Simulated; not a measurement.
Computed with an electronic-structure code on PBE0-D4/def2-TZVP structures; ΔE is electronic, products minus reactants. CBS: MP2 limit from def2 TZ/QZ plus the TZ coupled-cluster correction, frozen cores. DFT in def2-TZVPP. HSE06 is defined as in plane-wave codes. Elements past krypton have def2 core potentials. For Sb outer-core shells are correlated without core-valence functions, which leaves a few kJ/mol of doubt a bond. One conformer a species, not always the lowest.

`[BH2][SbH][SiH3]` + `C=C[SiH2]N` → `BN[SiH2]C=C` + `[SiH3][SbH2]`  (cleavage of the B–Sb bond)

```
             level  ΔE (kcal/mol)  difference from CCSD(T)/CBS
           BLYP-D4          -31.7                         -2.4
            B97M-V          -32.0                         -2.7
        r2SCAN0-D4          -30.0                         -0.7
          HSE06-D4          -29.7                         -0.4
           ωB97M-V          -31.2                         -1.9
               PBE          -30.1                         -0.8
              BLYP          -32.2                         -2.9
              PBE0          -29.9                         -0.6
           r2SCANh          -30.1                         -0.8
             HSE06          -29.9                         -0.6
       HF/def2-SVP          -33.9                         -4.6
CCSD(T)/def2-TZVPP          -30.3                         -1.0
    MP2/def2-QZVPP          -28.7                          0.6
      HF/CBS(def2)          -31.8                         -2.5
     MP2/CBS(def2)          -28.3                          1.0
    CCSD/CBS(def2)          -29.4                         -0.1
       CCSD(T)/CBS          -29.3                            0
```

Largest T1 diagnostic among the species: 0.015.

In def2-TZVPP, CCSD(T) changes the Hartree–Fock value by +1.4 kcal/mol (the triples alone add +0.1 kcal/mol) and MP2 changes it by +2.4 kcal/mol. Leaving LDA and LC-ωPBE aside and taking each functional with its dispersion term where it has one, the values, not all of them listed here, spread over 3.2 kcal/mol, from CAM-B3LYP-D4 to revPBE-D4. LDA lies −2.0 kcal/mol from PBE without D4. At CCSD(T), def2-SVP lies −6.0 kcal/mol from the extrapolated value and def2-TZVPP −1.0 kcal/mol.

CCSD(T)/CBS has its own doubt, a few kJ/mol and more with outer-core shells, so smaller differences from it don't rank the levels.

Wall-clock times of runs on species here (7 to 13 atoms): BLYP-D4/def2-TZVPP single point (4 runs), 1.9 to 4.4 s each; PBE-D4/def2-TZVPP single point (4 runs), 2.4 to 6 s each; CCSD(T)/def2-SVP single point (4 runs), 2.3 to 9.5 s each; B3LYP-D4/def2-TZVPP single point (4 runs), 3.4 to 11 s each; PBE0-D4/def2-TZVP relaxation (4 runs), 16 to 64 s each; PBE0-D4/def2-TZVP vibrational analysis (4 runs), 92 s to 5.3 min each. They ran on 2 to 4 threads of Arm Neoverse V1 (where recorded). Some hosts were shared with other jobs. The program was a development build.
